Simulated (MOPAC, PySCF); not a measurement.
C5H8, SMILES `C#CCCC`, neutral singlet in the gas phase. 

Cartesian coordinates (Å):
```xyz
13

C      2.9713    -0.4505     0.2865
C      1.8186    -0.5323    -0.0378
C      0.4130    -0.6029    -0.4123
C     -0.4342     0.5226     0.2018
C     -1.8999     0.4248    -0.2061
H      3.9925    -0.3836     0.5699
H      0.3293    -0.5678    -1.5034
H      0.0075    -1.5726    -0.1057
H     -0.0194     1.4847    -0.1075
H     -0.3411     0.4804     1.2893
H     -2.0134     0.4894    -1.2909
H     -2.3377    -0.5228     0.1170
H     -2.4865     1.2304     0.2380
```
Charge 0, multiplicity 1.

All levels are single points at this geometry (B3LYP-D3(BJ)/def2-TZVP); Pople sets use spherical d functions. Orbital energies aren't observables, and empty levels follow the basis.

| level | HOMO (eV) | LUMO (eV) | gap (eV) | dipole (D) | vertical IE, Delta-SCF (eV) |
|---|---|---|---|---|---|
| B3LYP-D3(BJ)/def2-TZVP in PySCF | -7.42 | 0.68 | 8.10 | 0.89 | – |
| B3LYP/3-21G in PySCF | -7.19 | 1.79 | 8.98 | 0.78 | – |
| B3LYP/6-311+G** in PySCF | -7.45 | 0.11 | 7.56 | 0.91 | – |
| PBE/6-31G* in PySCF | -6.01 | 0.83 | 6.84 | 0.79 | 9.59 |
| SVWN5/6-31G* in PySCF | -6.13 | 0.63 | 6.76 | 0.82 | – |
| HF/6-31G* in PySCF | -10.17 | 5.83 | 16.00 | 0.68 | 8.74 |
| HF/STO-3G in PySCF | -8.72 | 10.76 | 19.48 | 0.57 | – |
| PM3 in MOPAC | -10.75 | 1.83 | 12.58 | 0.39 | – |
| PM6 in MOPAC | -10.66 | 1.85 | 12.51 | 1.09 | – |
